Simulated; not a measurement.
Polarisabilities and homonuclear dispersion coefficients (atomic units). Level of theory: non-relativistic Kohn-Sham, LDA (Slater exchange, VWN5 correlation), spin-polarised, spherical densities, point nucleus; open shells are filled with parallel spins first (spin-orbit coupling, left out, can overturn this in heavy ions) (a radial shooting solver on a logarithmic mesh with Libxc functionals). Response by self-consistent Sternheimer equations with the Hartree and adiabatic LDA kernel. For heavy and open-shell atoms this level of theory can miss by tens of per cent. "Uncoupled" leaves out the induced potential. Quadrupole and octupole values are given only where no p, d or f shell is open. The Sternheimer factor gamma scales a distant field gradient at the nucleus by 1 - gamma.

species      configuration  alpha1 (bohr^3)  alpha1, uncoupled  alpha2 (bohr^5)  alpha3 (bohr^7)      C6     C8  Sternheimer gamma  recommended alpha1
At+               [Hg] 6p4            25.89              44.53                -                -   264.3      -                  -                   -
Xe3+     [Kr] 4d10 5s2 5p3            9.949              17.42                -                -   59.10      -                  -                   -
O2+           [He] 2s2 2p2            1.735              2.516                -                -   2.321      -                  -                   -
Al            [Ne] 3s2 3p1            65.65              95.94                -                -   577.9      -                  -          57.8 +/- 1
Os       [Xe] 4f14 5d6 6s2            74.76              151.2                -                -   867.0      -                  -            57 +/- 3
Lr       [Rn] 5f14 7s2 7p1            191.6              308.2                -                -    3471      -                  -          320 +/- 20
Bk            [Rn] 5f9 7s2            231.4              452.5                -                -    4160      -                  -          125 +/- 25
No+          [Rn] 5f14 7s1            98.10              131.7             6456            21070   914.3  93370                334                   -
F3+           [He] 2s2 2p2           0.9336              1.355                -                -  0.8427      -                  -                   -

Recommended values: Schwerdtfeger and Nagle, table of static dipole polarisabilities (2023 update), measured or computed.

Beside tabulated values, note that relativity, absent from the non-relativistic runs, is large for the heavy elements.

Timing: 9 timed runs behind this took 0.17 to 5.2 s of wall time each (median 2.2 s), on one thread (processor not recorded).
